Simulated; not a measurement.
Reactions of CH5FN2Si (`C=N[SiH](N)F`).

Program: an electronic-structure code. Geometries: PBE0-D4/def2-TZVP. ΔE: electronic, gas phase. CBS: MP2 limit from def2 TZ/QZ plus the TZ coupled-cluster correction, frozen cores. This one scheme is used for every species. Double bonds are as drawn, so ΔE can hold a change between cis and trans. For Ge outer-core shells are correlated without core-valence functions, which leaves a few kJ/mol of doubt a bond. Scalar relativity is left out up to krypton. One conformer a species, not always the lowest.

Problem. Order these by ΔE at CCSD(T)/CBS, lowest first. (Estimate.)
A. `C=N[SiH](N)F` + `F[CH]([GeH3])CCl` → `N[SiH](F)CCl` + `C=N[CH](F)[GeH3]`
B. `C=N[SiH](N)F` + PH₃ → `N[SiH](F)P` + `C=N`
C. `C=N[SiH](N)F` + `F/C=C/[SiH3]` → `C=N[SiH2]F` + `N/C(F)=C/[SiH3]`
D. `C=N[SiH](N)F` + `OCF` → `N[SiH](F)OCF` + `C=N`
E. `C=N[SiH](N)F` → `N[Si]F` + `C=N`
F. `C=N[SiH](N)F` + `C[SiH](N)CO` → `C[Si@H](N)[Si@@H](N)F` + `C=NCO`
G. `C=N[SiH](N)F` → `NC1(F)N[SiH2]1`
H. `C=N[SiH](N)F` + `OBCF` → `C=N[SiH](F)F` + `NCBO`

Solution. H (-27.8 kcal/mol), D (-14.3 kcal/mol), B (+7.0 kcal/mol), A (+15.4 kcal/mol), F (+21.0 kcal/mol), C (+23.6 kcal/mol), E (+44.2 kcal/mol), G (+89.9 kcal/mol).

Largest T1 diagnostic: 0.014, for `N[Si]F`.

Wall-clock times of runs on species here: PBE0-D4/def2-TZVP vibrational analysis (13 runs), 8.5 s to 4.1 min each. They ran on 2 to 4 threads of various Arm Neoverse and Intel Xeon processors (where recorded). Some shared hosts; development build.
